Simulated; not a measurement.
Consider the formal exchange of groups at a Ge–O bond: `O=C[O][GeH3]` + `C[SiH](F)F` → `C[Si](F)(F)[GeH3]` + `O=CO`.

Program: an electronic-structure code. Geometries: PBE0-D4/def2-TZVP. ΔE: electronic, gas phase. CBS: MP2 limit from def2 TZ/QZ plus the TZ coupled-cluster correction, frozen cores. This one scheme is used for every species. Functionals use def2-TZVPP. B3LYP here is the variant with VWN-RPA as its local correlation; programs differ in this. For Ge outer-core shells are correlated without core-valence functions, which leaves a few kJ/mol of doubt a bond. Scalar relativity is left out up to krypton. One conformer a species, not always the lowest.

`O=C[O][GeH3]`:

Z-matrix (Å, degrees):
```
Ge
O 1 1.840
H 1 1.528 2 108.6
H 1 1.531 2 100.3 3 118.0
H 1 1.528 2 108.6 3 -124.0
C 2 1.318 1 113.7 3 62.0
O 6 1.203 2 124.7 1 0.0
H 6 1.101 2 111.6 1 -180.0
```

`C[SiH](F)F`:

Z-matrix (Å, degrees):
```
C
Si 1 1.840
H 1 1.092 2 110.7
H 1 1.093 2 110.6 3 -120.1
H 1 1.093 2 110.6 3 120.1
F 2 1.591 1 109.8 3 58.6
F 2 1.591 1 109.8 3 -58.5
H 2 1.477 1 114.8 3 -179.9
```

`C[Si](F)(F)[GeH3]`:

```xyz
11

C     1.731   -0.125   -0.380
Si    0.243   -0.300    0.698
F     0.113   -1.826    1.150
F     0.478    0.537    2.037
Ge   -1.828    0.379   -0.258
H     1.623   -0.723   -1.288
H     2.625   -0.462    0.152
H     1.876    0.918   -0.671
H    -2.121   -0.447   -1.521
H    -2.980    0.186    0.739
H    -1.762    1.862   -0.659
```

`O=CO`:

Cartesian coordinates in Å:
```
O 0.526 0.457 -1.140
C 0.405 -0.070 -0.075
O -0.729 -0.133 0.627
H 1.211 -0.576 0.475
H -1.412 0.322 0.112
```

| level | ΔE (kJ/mol) |
| --- | --- |
| B3LYP-D4 | 25.2 |
| PBE0 | 15.6 |
| B3LYP | 27.6 |
| MP2/def2-TZVPP | 37.7 |

(1) What does CCSD(T)/CBS give? (Best estimate.)

Largest T1 diagnostic among the species: 0.016.

## Answers

(1) The program gave: +28.7 kJ/mol. The listed levels differ from it by -3.5, -13.1, -1.1, 9.0 kJ/mol.

In def2-TZVPP, CCSD(T) changes the Hartree–Fock value by −16.5 kJ/mol (the triples alone add −0.6 kJ/mol) and MP2 changes it by −11.7 kJ/mol. From PBE to PBE0 (25 % exact exchange), in def2-TZVPP and without D4, ΔE moves by +4.3 kJ/mol.

CCSD(T)/CBS has its own doubt, a few kJ/mol and more with outer-core shells, so smaller differences from it don't rank the levels.

Wall-clock times of runs on species here (5 to 11 atoms): PBE0-D4/def2-TZVPP single point (4 runs), 1.6 to 5 s each on 2 threads; B3LYP-D4/def2-TZVPP single point (4 runs), 2 to 8.5 s each on 2 threads; CCSD(T)/def2-TZVPP single point (4 runs), 7 to 33 s each on 2 threads, plus one NVIDIA H100 GPU for 2 of the runs; PBE0-D4/def2-TZVP relaxation (4 runs), 11 to 25 s each on 2 threads, plus one NVIDIA H100 GPU for one of the runs; PBE0-D4/def2-TZVP vibrational analysis (3 runs), 51 s to 2.1 min each on 2 threads. They ran on various AMD EPYC and Intel Xeon processors. The hosts and some GPUs were shared, so the times are rough. The program was a development build.
